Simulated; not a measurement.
Input (CCSD(T)/6-31G):

Input:
```yaml
crystal:
  periodic: [false, false, false]
  atoms:
    - {symbol: C, position_ang: [2.03622935, -0.03807588, 1.00016607]}
    - {symbol: C, position_ang: [1.17959813, 0.86387104, 0.09609787]}
    - {symbol: C, position_ang: [0.63077491, 0.13528046, -1.08926433]}
    - {symbol: C, position_ang: [-0.61329492, -0.45100551, -1.24282031]}
    - {symbol: C, position_ang: [-1.68995228, -0.54570685, -0.37336581]}
    - {symbol: C, position_ang: [-1.78592879, -0.05116384, 1.03461403]}
    - {symbol: H, position_ang: [2.45656833, 0.53015140, 1.83269405]}
    - {symbol: H, position_ang: [1.44100944, -0.85641577, 1.40870870]}
    - {symbol: H, position_ang: [2.86215952, -0.47987471, 0.43948508]}
    - {symbol: H, position_ang: [0.38222437, 1.31391746, 0.68538074]}
    - {symbol: H, position_ang: [1.80445047, 1.68910951, -0.25935386]}
    - {symbol: H, position_ang: [1.31764968, 0.02216070, -1.92198364]}
    - {symbol: H, position_ang: [-0.77591638, -0.91874931, -2.21006148]}
    - {symbol: H, position_ang: [-2.57466259, -1.03322592, -0.76584746]}
    - {symbol: H, position_ang: [-0.89449711, -0.28357951, 1.61993828]}
    - {symbol: H, position_ang: [-1.92125757, 1.03598515, 1.07852959]}
    - {symbol: H, position_ang: [-2.64228666, -0.49867574, 1.53994486]}
basis:
  gaussian:
    orbitals: 6-31G
magnetization: {spin_polarized: true, initial_magnetization: 1}
correlation: {method: ccsd_t, electrons: outside_noble_gas}
```

Output:

```
Functional definition: HF
integrals: 0.14 GiB planned
1114 factors; integrals over basis functions are off by at most 2.3e-4 eV
0.34 GiB of device memory are held for the factors and their scratch space
mean field: 0.32 GiB planned
mean field evaluation 1: about -6350.0514 eV, gradient 2.1e1 eV
mean field evaluation 2: about -6350.0473 eV, gradient 2.1e1 eV
mean field evaluation 4: about -6353.1742 eV, gradient 3.0e0 eV
mean field evaluation 8: about -6353.4123 eV, gradient 9.7e-2 eV
mean field evaluation 16: about -6352.8033 eV, gradient 6.6e0 eV
mean field evaluation 32: about -6353.4117 eV, gradient 4.1e-5 eV
mean field -6353.41173462 eV, -233.4835747501 hartree, gradient 2.1e-6 eV, S^2 0.967526; 1 other end points of the search recorded, 0 dependent functions left out
6 core orbitals not correlated
reference -6353.41173462 eV, -233.4835747501 hartree; 18, 17 occupied and 52, 53 virtual orbitals, 1114 factors
second order -13.70969281 eV of doubles, -0.00000000 eV of singles
coupled cluster: 0.85 GiB planned
cycle   1  -15.00919569 eV  change    -1.3e0 eV  update   1.0e-1
cycle   2  -15.72122370 eV  change   -7.1e-1 eV  update   4.8e-2
cycle   3  -15.88879230 eV  change   -1.7e-1 eV  update   2.6e-2
cycle   4  -15.91009347 eV  change   -2.1e-2 eV  update   1.3e-2
cycle   5  -15.91042896 eV  change   -3.4e-4 eV  update   4.3e-3
cycle   6  -15.91161912 eV  change   -1.2e-3 eV  update   1.3e-3
cycle   7  -15.91192977 eV  change   -3.1e-4 eV  update   4.3e-4
cycle   8  -15.91191069 eV  change    1.9e-5 eV  update   1.4e-4
cycle   9  -15.91194678 eV  change   -3.6e-5 eV  update   4.9e-5
cycle  10  -15.91196303 eV  change   -1.6e-5 eV  update   1.6e-5
coupled cluster: 0.85 GiB planned
perturbative correction -0.41096565 eV, -0.0151027091 hartree
Total energy: -6369.73466330 eV, -234.0834313151 hartree
```

It need not be the lowest isomer of its formula.

The determinant is spin-contaminated: <S^2> is 0.97 against 0.75 for a pure state.
